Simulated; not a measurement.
Start from `CC(C)I` and change one atom or group to get `CC(C)CN`.

PBE0-D4/def2-TZVP geometries, multiplicity 1. Each molecule was computed in one conformer, which needn't be the lowest.

Elements past krypton have def2 core potentials.  Spin–orbit coupling is left out; it splits and shifts lone-pair levels of the heavy atoms by tenths of an eV.

```tsv
property	`CC(C)I`
ideal-gas entropy at 298 K and 1 bar (rigid rotor, harmonic PBE0-D4/def2-TZVP) / J/(mol·K)	322
size of the dipole moment (PBE/def2-TZVPP) / D	2.16
LUMO energy (PBE0/def2-TZVPP) / eV	-0.72
HOMO energy (B3LYP/def2-TZVPP) / eV	-6.91
size of the dipole moment (ωB97M-V/def2-TZVPP) / D	2.18
zero-point energy (PBE0-D4/def2-TZVP) / kJ/mol	246.1
```

**Question.** Give the same properties after the change, and the shifts. (Best estimate.)

**Answer.** Computed: 
```csv
property,`CC(C)CN`,shift
"ideal-gas entropy at 298 K and 1 bar (rigid rotor, harmonic PBE0-D4/def2-TZVP) / J/(mol·K)",330,8
size of the dipole moment (PBE/def2-TZVPP) / D,1.26,-0.90
LUMO energy (PBE0/def2-TZVPP) / eV,1.04,1.76
HOMO energy (B3LYP/def2-TZVPP) / eV,-6.50,0.41
size of the dipole moment (ωB97M-V/def2-TZVPP) / D,1.34,-0.84
zero-point energy (PBE0-D4/def2-TZVP) / kJ/mol,392.5,146.4
```

With PBE0 the HOMO rises by 0.41 eV and the LUMO rises by 1.76 eV, so the gap widens by about 1.35 eV. PBE moves the HOMO by 0.74 eV and ωB97M-V by 0.19 eV. The zero-point energy changes by 146.4 kJ/mol with +15 modes. Dipoles are sizes alone; their direction can turn.

B3LYP here is the variant with VWN-RPA as its local correlation; programs differ in this.

Positive LUMOs are unbound, so they and the gaps depend on the basis.

Wall-clock times of runs on species here (11 to 16 atoms): PBE0-D4/def2-TZVPP single point (2 runs), 2.2 to 3.5 s each; B97M-V/def2-TZVPP single point (2 runs), 8 to 12 s each; wB97M-V/def2-TZVPP single point (2 runs), 9 to 14 s each; PBE0-D4/def2-TZVP relaxation (2 runs), 19 to 24 s each; PBE0-D4/def2-TZVP vibrational analysis (2 runs), 2 to 4.1 min each. They ran on 4 threads of Arm Neoverse V2 (where recorded). Some hosts were shared with other jobs. The program was a development build.
